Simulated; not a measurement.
The numbers below are computed, except where a source is named.
Pr4+, 55 electrons, occupied as [Xe] 4f1 (the NIST ground configuration). Code: a radial shooting solver on a logarithmic mesh with Libxc functionals. Model: Dirac Kohn-Sham, PBE, spin-unpolarised, spherical densities, finite nucleus; open shells fill j = l - 1/2 first; Fermi nuclear charge, rms radius 4.8919 fm.

Normalised radial functions P(r) = r R(r) (large component), r in bohr:

r,4p3/2
0.003536,0.0140
0.004717,0.0236
0.006241,0.0390
0.008324,0.0643
0.0111,0.1038
0.01469,0.1609
0.01959,0.2428
0.02592,0.3442
0.03457,0.4572
0.04611,0.5427
0.06102,0.5374
0.08138,0.3643
0.1085,-0.0146
0.1436,-0.4882
0.1915,-0.8095
0.2534,-0.6395
0.338,0.1068
0.4508,1.0126
0.5965,1.4298
0.7956,1.1624
1.053,0.6060
1.404,0.1923
1.873,0.0345
2.478,0.0033
3.305,0.0001
4.408,0.0000
5.832,0.0000

4p3/2: eigenvalue -259.98 eV, 2 radial nodes at r = 0.108, 0.327 bohr, <r> = 0.663 bohr, 90 % of the charge inside 0.964 bohr.

Time and hardware: the run behind this took 0.13 s of wall time on one thread of Arm Neoverse V2. The host was shared with other jobs, which can slow a run.
